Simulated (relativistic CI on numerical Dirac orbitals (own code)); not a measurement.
Radial Dirac CI calculation of Pb31+: levels, rates and radial parameters.

Command:

```sh
python run_levels.py task.json out
```

Input:

```
atom Pb  Z=82  charge=31  electrons=51
nucleus A=208  rms_radius_fm=5.5012
hamiltonian dirac-coulomb  breit=on  qed=on  c_scale=1
orbitals kli  potential=per-configuration
slater_scale 1
correlation none
mixing on
configurations
  [Kr] 4d10 4f5
  [Kr] 4d9 4f6
  [Kr] 4d10 4f4 5s
  [Kr] 4d8 4f7
  [Kr] 4d10 4f3 5s2
  [Kr] 4d10 4f3 5s 5p
  [Kr] 4d10 4f4 5d
  [Ar] 3d10 4s 4p6 4d10 4f6
  [Kr] 4d9 4f4 5s2
  [Kr] 4d10 4f3 5p 5d
  [Kr] 4d10 4f4 6s
  [Kr] 4d10 4f4 5g
  [Kr] 4d10 4f4 6d
  [Ar] 3d10 4p6 4d10 4f7
  [Ar] 3d10 4s2 4p5 4d10 4f5 5s
  [Kr] 4d10 4f4 7s
  [Ar] 3d10 4s 4p6 4d10 4f4 5s2
end
```

Hardware: one thread of Neoverse-V1, on a shared host. Rates were computed among at most 200 levels.

Problem. How large is the problem, and how long does it take?

Solution. 27511 determinants at the lowest M give 27511 levels; 139 SCF iterations in all; about 460 s of CPU and 2.4 GiB at the peak.
